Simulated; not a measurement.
Program: an electronic-structure code.

input.yaml

```yaml
crystal:
  periodic: [false, false, false]
  atoms:
    - { symbol: "N", position_ang: [-0.774724, 0.551905, -1.040833] }
    - { symbol: As, position_ang: [0.452263, 0.720017, 0.387248] }
    - { symbol: "N", position_ang: [0.998229, -1.05946, 0.368842] }
    - { symbol: H, position_ang: [-1.643428, 1.056556, -0.820334] }
    - { symbol: H, position_ang: [-0.381476, 0.994184, -1.882721] }
    - { symbol: H, position_ang: [-0.721871, 0.696946, 1.420752] }
    - { symbol: H, position_ang: [0.264446, -1.744672, 0.584549] }
    - { symbol: H, position_ang: [1.806561, -1.215486, 0.982497] }
basis:
  gaussian: { orbitals: def2-SVP }
hamiltonian:
  xc: pbe
neb:
  order_check: false
  images: 8
  f_tol: 0.03
  max_iterations: 8
  initial_path: idpp
  climbing: false
  final_atoms:
    - { symbol: "N", position: [-0.8280797, 1.08989728, -0.88993823] }
    - { symbol: As, position: [0.2208948, 0.74929458, 0.62185081] }
    - { symbol: "N", position: [0.87654966, -0.99664417, 0.32074195] }
    - { symbol: H, position: [-0.22199556, 1.40050187, -1.66083546] }
    - { symbol: H, position: [-1.32819619, 0.25299297, -1.22072791] }
    - { symbol: H, position: [-1.00101239, 0.28680851, 1.44773703] }
    - { symbol: H, position: [0.40041688, -1.73021922, 0.8574353] }
    - { symbol: H, position: [1.88142249, -1.05264181, 0.52373651] }
```

Run as:

```bash
$ dft run input.yaml --threads 1 --pin off --max-ram 2048MiB --backend cpu --events-out ev --progress --plain --runs-dir out
```

Does this input run?

The input was rejected before any iteration.

```
Error: 8 input errors — fix all and re-run
  1. invalid value for `neb.final_atoms`: atom 0 takes position alone, and under basis.gaussian position_ang alone
  2. invalid value for `neb.final_atoms`: atom 1 takes position alone, and under basis.gaussian position_ang alone
  3. invalid value for `neb.final_atoms`: atom 2 takes position alone, and under basis.gaussian position_ang alone
  4. invalid value for `neb.final_atoms`: atom 3 takes position alone, and under basis.gaussian position_ang alone
  5. invalid value for `neb.final_atoms`: atom 4 takes position alone, and under basis.gaussian position_ang alone
  6. invalid value for `neb.final_atoms`: atom 5 takes position alone, and under basis.gaussian position_ang alone
  7. invalid value for `neb.final_atoms`: atom 6 takes position alone, and under basis.gaussian position_ang alone
  8. invalid value for `neb.final_atoms`: atom 7 takes position alone, and under basis.gaussian position_ang alone
```

Time and hardware: the PBE/def2-SVP path search behind this (8 atoms in its input) lasted 0.03 s of wall time on one thread of Arm Neoverse V2. The host was shared with other jobs. The program was a development build.
